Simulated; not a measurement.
Eu10+, configuration [Kr] 4d10 4f3 5s2 5p2 (not the ground configuration). Calculated with a radial shooting solver on a logarithmic mesh with Libxc functionals: non-relativistic Kohn-Sham, PBE, spin-polarised, spherical densities, point nucleus; open shells are filled with parallel spins first (spin-orbit coupling, left out, can overturn this in heavy ions); relativity is left out, which matters for an element this heavy.

Normalised radial functions P(r) = r R(r), r in bohr:

```
   r/bohr * 4d down, o 4f down, + 5p down (the largest magnitude, 1.4, reaches the edge; | marks zero, & curves that meet)
0.0009127                             &
 0.001046                             &
 0.001198                             &
 0.001373                             &
 0.001572                             &
 0.001802                             &
 0.002064                             &
 0.002365                             &
 0.002709                             &
 0.003104                             &
 0.003556                             &
 0.004074                             &
 0.004668                             &
 0.005348                             &
 0.006127                             &
 0.006963                             &
 0.007978                             &+
  0.00914                             &+
  0.01047                             &+
    0.012                             &+
  0.01374                             &+
  0.01575                             & +
  0.01804                             & +
  0.02067                             o* +
  0.02368                             o* +
  0.02713                             o*  +
  0.03108                             o*  +
  0.03561                             o *  +
   0.0408                             o  * +
  0.04674                             o   *+
  0.05355                             o    &
  0.06135                             o    +*
  0.07029                             |o  +   *
  0.08053                             |o +      *
  0.09226                             |&          *
   0.1057                            +| o          *
   0.1211                          +  |  o           *
   0.1387                        +    |   o           *
    0.159                      +      |    o         *
   0.1821                     +       |      o      *
   0.2086                      +      |        o *
    0.239                        +    |     *     o
   0.2739                           + *             o
   0.3138                      *      |  +             o
   0.3595               *             |      +            o
   0.4118         *                   |         +           o
   0.4718    *                        |           +          o
   0.5363  *                          |         +             o
   0.6144  *                          |      +               o
   0.7039     *                       +                     o
   0.8064         *            +      |                  o
   0.9239              * +            |               o
    1.059           +      *          |            o
    1.213         +            *      |         o
    1.389         +               *   |      o
    1.592             +             * |    o
    1.824                 +          *|  o
    2.089                     +       *o
    2.394                         +   *o
    2.743                           + &
    3.142                            +&
      3.6                             &
    4.124                             &
```

4d down: eigenvalue -314.47 eV, 1 radial node at r = 0.273 bohr, <r> = 0.630 bohr, 90 % of the charge inside 0.937 bohr. 4f down (empty): eigenvalue -177.73 eV, 0 radial nodes, <r> = 0.697 bohr, 90 % of the charge inside 1.11 bohr. 5p down (empty): eigenvalue -160.12 eV, 3 radial nodes at r = 0.101, 0.290, 0.711 bohr, <r> = 1.32 bohr, 90 % of the charge inside 1.87 bohr.

Run time: the run behind this took 0.22 s of wall time on one thread (processor not recorded).
